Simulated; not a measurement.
All-electron atom: neutral zinc in [Ar] 3d10 4s2 (the NIST ground configuration).

All-electron calculation, scalar-relativistic Kohn-Sham, LDA (Slater exchange, VWN5 correlation), spin-unpolarised, spherical densities, finite nucleus; Fermi nuclear charge, rms radius 3.9283 fm. Program: a radial shooting solver on a logarithmic mesh with Libxc functionals.

Energy parts (eV):
total: -48798.827
kinetic: 49554.938
electron-nucleus: -117666.935
Hartree: 21184.734
exchange-correlation: -1871.564

Orbitals (lengths in bohr, moments of r in powers of bohr; r(90%) holds 90 % of the orbital's charge):
| orbital | occ. | eigenvalue (eV) | r(90%) |
|---|---|---|---|
| 1s | 2 | -9507.104 | 0.0900 |
| 2s | 2 | -1156.164 | 0.351 |
| 2p | 6 | -1003.454 | 0.324 |
| 3s | 2 | -128.6303 | 1.02 |
| 3p | 6 | -83.2682 | 1.10 |
| 3d | 10 | -10.4290 | 1.61 |
| 4s | 2 | -6.2193 | 4.07 |
| 4p | 0 | -1.2283 | 6.75 |

The highest occupied level is 4s at -6.219 eV. Summed over all electrons, <r^2> = 32.69 bohr^2, which gives a Langevin (diamagnetic) susceptibility term of -25.9 x 10^-6 cm^3/mol. The electron density at the nucleus is 2.521e+04 e/bohr^3 (large components only). The density falls to 0.001 e/bohr^3 at r = 4.17 bohr.

Timing: the calculation behind this needed 1.5 s on one thread (processor not recorded).
